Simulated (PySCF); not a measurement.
Compound: dimethylzinc, C2H6Zn (singlet state).
Cartesian coordinates in Å at the PBE0-D3(BJ)/def2-SVP level; atoms count from 1:
```xyz
9
C2H6Zn angstrom
C      1.9523   -0.0467    0.0668
Zn     0.0066   -0.0146    0.0390
C     -1.9387    0.0386    0.0189
H      2.3632   -0.6886   -0.7295
H      2.3680    0.9647   -0.0753
H      2.3374   -0.4276    1.0267
H     -2.3713   -0.5941    0.8114
H     -2.3491   -0.3127   -0.9420
H     -2.3106    1.0646    0.1776
```

Computed at PBE0/pcSseg-1 (PySCF, non-relativistic), with Q(67Zn) = 0.15 b: Zn2, 67Zn (I = 5/2): χzz = -119.2 MHz, η = 0.001.

Q: Where would the pure quadrupole (NQR) lines of 67Zn at Zn2 fall for the rigid, isolated species?

A: From the eigenvalues of H = χ/[4I(2I − 1)] × [3Iz² − I(I + 1) + η(Ix² − Iy²)], steps between neighbouring levels, labelled as for η = 0: ±1/2↔±3/2 17.88 MHz, ±3/2↔±5/2 35.76 MHz (zinc bonded to 2 C).

In a crystal, neighbours and librations shift these lines. With so small a basis the couplings can be 20 % off. Field gradients at transition-metal nuclei can change strongly with the functional.

Cost: the PBE0/pcSseg-1 NMR shielding run behind this (9 atoms in its input) needed 6.7 s (wall time) on one thread of Arm Neoverse V1, with a peak memory of 0.62 GiB. The host was shared, so the time is rough.
